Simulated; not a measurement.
# Nudged elastic band run: C2H7NTe

Input file:

```yaml
crystal:
  periodic: [false, false, false]
  atoms:
    - { symbol: C, position_ang: [-0.974272, 1.004768, 0.01041] }
    - { symbol: C, position_ang: [-0.038118, -0.159352, 0.297715] }
    - { symbol: "N", position_ang: [1.311842, 0.248173, 0.422178] }
    - { symbol: Te, position_ang: [-0.466037, -1.741013, -1.354075] }
    - { symbol: H, position_ang: [-0.727636, 1.495509, -0.954646] }
    - { symbol: H, position_ang: [-0.869383, 1.767593, 0.810624] }
    - { symbol: H, position_ang: [-2.030865, 0.676474, -0.031308] }
    - { symbol: H, position_ang: [-0.350157, -0.714732, 1.202205] }
    - { symbol: H, position_ang: [1.665538, 0.704238, -0.42765] }
    - { symbol: H, position_ang: [1.946465, -0.519701, 0.662631] }
    - { symbol: H, position_ang: [0.598022, -2.818857, -0.617483] }
basis:
  gaussian: { orbitals: def2-SVP }
hamiltonian:
  xc: pbe
neb:
  order_check: false
  images: 5
  f_tol: 0.05
  max_iterations: 60
  initial_path: idpp
  final_atoms:
    - { symbol: C, position_ang: [-0.90720575, 0.96580868, 0.02707841] }
    - { symbol: C, position_ang: [-0.0467095, -0.28095679, 0.24508447] }
    - { symbol: "N", position_ang: [1.38058745, -0.10062413, 0.2520981] }
    - { symbol: Te, position_ang: [-0.60796741, -1.75860636, -1.35178198] }
    - { symbol: H, position_ang: [-0.67523248, 1.45078646, -0.94453366] }
    - { symbol: H, position_ang: [-0.70152674, 1.70700195, 0.8303805] }
    - { symbol: H, position_ang: [-1.99309504, 0.73700737, 0.04834683] }
    - { symbol: H, position_ang: [-0.34211845, -0.7872797, 1.18611009] }
    - { symbol: H, position_ang: [1.68581103, 0.47703107, -0.54196425] }
    - { symbol: H, position_ang: [1.68719457, 0.36131415, 1.11958585] }
    - { symbol: H, position_ang: [0.58566133, -2.82838268, -0.84980336] }
```

Command:

```bash
$ dft run input.yaml --threads 2 --pin off --max-ram 3072MiB --backend cpu --events-out ev --progress --plain --runs-dir out
```

Output, in part (warnings, iteration lines, the closing report on the highest movable image, with atoms numbered from 0):

```
NEB end point (image 0): max|allowed force component| = 7.537e-3 eV/Å (the criterion of neb.relax_end_points is 1.000e-2)
NEB end point (image 6): max|allowed force component| = 7.352e-3 eV/Å (the criterion of neb.relax_end_points is 1.000e-2)
NEB iter   1: max|band force component| = 7.017e-1 eV/Å  barrier→ = 0.2732 eV  barrier← = 0.0723 eV  Δτ_max = 0.1958 Å  (209 SCF iters)
NEB iter   2: max|band force component| = 5.557e-1 eV/Å  barrier→ = 0.3047 eV  barrier← = 0.1038 eV  Δτ_max = 0.1204 Å  (156 SCF iters)
NEB iter   3: max|band force component| = 1.949e-1 eV/Å  barrier→ = 0.2268 eV  barrier← = 0.0259 eV  CI = image 4  Δτ_max = 0.0517 Å  (146 SCF iters)
NEB iter   4: max|band force component| = 1.160e-1 eV/Å  barrier→ = 0.2234 eV  barrier← = 0.0225 eV  CI = image 4  Δτ_max = 0.0326 Å  (154 SCF iters)
NEB iter   5: max|band force component| = 7.742e-2 eV/Å  barrier→ = 0.2207 eV  barrier← = 0.0198 eV  CI = image 4  Δτ_max = 0.0582 Å  (155 SCF iters)
NEB iter   6: max|band force component| = 6.163e-2 eV/Å  barrier→ = 0.2188 eV  barrier← = 0.0179 eV  CI = image 4  Δτ_max = 0.0152 Å  (153 SCF iters)
NEB iter   7: max|band force component| = 2.173e-2 eV/Å  barrier→ = 0.2185 eV  barrier← = 0.0176 eV  CI = image 4  Δτ_max = 0.0000 Å  (313 SCF iters)
Total energy: -10963.01676705 eV, -402.8834351893 hartree
Atom 0 at    -0.902807     0.993777     0.056401 Å, force     0.009196    -0.000372    -0.002145 eV/Å
Atom 1 at    -0.022444    -0.240239     0.227876 Å, force    -0.021737    -0.010683     0.006678 eV/Å
Atom 2 at     1.368854    -0.020172     0.208094 Å, force    -0.007301     0.005374    -0.010285 eV/Å
Atom 3 at    -0.724023    -1.711177    -1.423880 Å, force    -0.006173    -0.007239     0.008298 eV/Å
Atom 4 at    -0.687606     1.511874    -0.901719 Å, force     0.003285    -0.001275     0.001624 eV/Å
Atom 5 at    -0.708127     1.714036     0.881142 Å, force     0.000011    -0.002774    -0.000287 eV/Å
Atom 6 at    -1.980242     0.732852     0.066715 Å, force    -0.003997     0.004042    -0.000933 eV/Å
Atom 7 at    -0.298750    -0.802504     1.139069 Å, force    -0.005293     0.001887    -0.002160 eV/Å
Atom 8 at     1.705890     0.757409    -0.361047 Å, force     0.015699    -0.003281     0.011406 eV/Å
Atom 9 at     1.881625    -0.157905     1.078140 Å, force     0.007862     0.006921    -0.006272 eV/Å
Atom 10 at     0.433030    -2.834851    -0.950190 Å, force     0.008448     0.007401    -0.005924 eV/Å
Dipole moment:     0.291110     0.457829     0.448782 e Å
```

The run converged. A vibrational analysis at the climbing image gives one clearly imaginary mode, 255i cm⁻¹: a first-order saddle point.

Final band (atoms are numbered from 1 in the order of the input):

```json
{"image": "0", "path coordinate (Å)": "0.00", "energy (eV)": "0.000", "height of N3 over the plane of its neighbours (Å)": "-0.34"}
{"image": "1", "path coordinate (Å)": "0.23", "energy (eV)": "0.016", "height of N3 over the plane of its neighbours (Å)": "-0.30"}
{"image": "2", "path coordinate (Å)": "0.46", "energy (eV)": "0.085", "height of N3 over the plane of its neighbours (Å)": "-0.19"}
{"image": "3", "path coordinate (Å)": "0.68", "energy (eV)": "0.188", "height of N3 over the plane of its neighbours (Å)": "0.01"}
{"image": "4", "path coordinate (Å)": "0.91", "energy (eV)": "0.218", "height of N3 over the plane of its neighbours (Å)": "0.22"}
{"image": "5", "path coordinate (Å)": "1.22", "energy (eV)": "0.209", "height of N3 over the plane of its neighbours (Å)": "0.33"}
{"image": "6", "path coordinate (Å)": "1.54", "energy (eV)": "0.201", "height of N3 over the plane of its neighbours (Å)": "0.37"}
```

Time of the run: 82 s on 2 threads of Arm Neoverse V1, with other jobs on the host, peak memory 0.14 GiB.
